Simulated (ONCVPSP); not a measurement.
**Pseudopotential generation for Mo (Z = 42): ONCV, LDA (Perdew-Zunger), fully relativistic.**

ONCVPSP 4.0.1 was run on this input:

```
# ATOM AND REFERENCE CONFIGURATION
# atsym  z   nc   nv     iexc    psfile
  Mo 42.00    6    3        3      upf
#
#   n    l    f
    1    0    2.00
    2    0    2.00
    2    1    6.00
    3    0    2.00
    3    1    6.00
    3    2   10.00
    4    0    2.00
    4    1    6.00
    4    2    6.00
#
# PSEUDOPOTENTIAL AND OPTIMIZATION
# lmax
    3
#
#   l,   rc,      ep,       ncon, nbas, qcut
    0    1.35    0.00    3    7   10.30
    1    1.40    0.00    4    7    6.90
    2    0.45    0.00    3    7   20.50
    3    1.20    0.27    4    7    8.90
#
# LOCAL POTENTIAL
# lloc, lpopt,  rc(5),   dvloc0
    4    5    0.40    0.00
#
# VANDERBILT-KLEINMAN-BYLANDER PROJECTORs
# l, nproj, debl
    0    1    3.20
    1    3    0.70
    2    3    2.40
    3    2    2.40
#
# MODEL CORE CHARGE
# icmod, fcfact, rcfact
    3    3.25    1.35
#
# LOG DERIVATIVE ANALYSIS
# epsh1, epsh2, depsh
   -4.00    5.00    0.02
#
# OUTPUT GRID
# rlmax, drl
    6.00    0.01
#
# TEST CONFIGURATIONS
# ncnf
    4
# nvcnf
#   n    l    f
    4
    4    0    2.00
    4    1    6.00
    4    2    5.00
    5    0    1.00
#
    3
    4    0    2.00
    4    1    6.00
    4    2    5.00
#
    3
    4    0    2.00
    4    1    6.00
    4    2    4.00
#
    5
    4    0    2.00
    4    1    6.00
    4    2    4.00
    5    0    1.00
    5    1    1.00
#
```

Command:

```bash
oncvpspr.x < Mo.dat > Mo.out
```

Output (shortened: citation, most of the input echo, consistency checks and plot data are left out):

```
ONCVPSP  (Optimized Norm-Conservinng Vanderbilt PSeudopotential)
relativistic version 4.0.1

#   n    l    f        energy (Ha)
    1    0    2.00    -7.2703434D+02
    2    0    2.00    -1.0261714D+02
    2    1    6.00    -9.0553445D+01    -9.4463020D+01
    3    0    2.00    -1.7380174D+01
    3    1    6.00    -1.3630747D+01    -1.4275071D+01
    3    2   10.00    -7.9970238D+00    -8.1191312D+00
    4    0    2.00    -2.2893390D+00
    4    1    6.00    -1.3149251D+00    -1.4069684D+00
    4    2    6.00    -8.9936006D-02    -9.6689302D-02

Reference configufation results
  iterations    29
  all-electron total energy (Ha)   -4.04496960D+03

Begin loop to  construct optimized pseudo wave functions
and semi-local pseudopoentials for all angular momenta

Calculating optimized projector #   1

 for l=   0

    Fraction of norm inside rc  0.762922
    Optimizing pswf for qcut=  10.31 a_B^-1,  ecut=  53.12 Ha
    Residual kinetic energy error=  1.10D-07 Ha
 ERROR pspot:  first pseudo wave function has node,          program will stop
 ERROR pspot: try changing psp parameters for this l
```

The run stopped because the optimised pseudo-wave of the first projector has a node, so the radial equation cannot be inverted for a potential.

The run took about 0.21 s on one core of a shared server CPU.
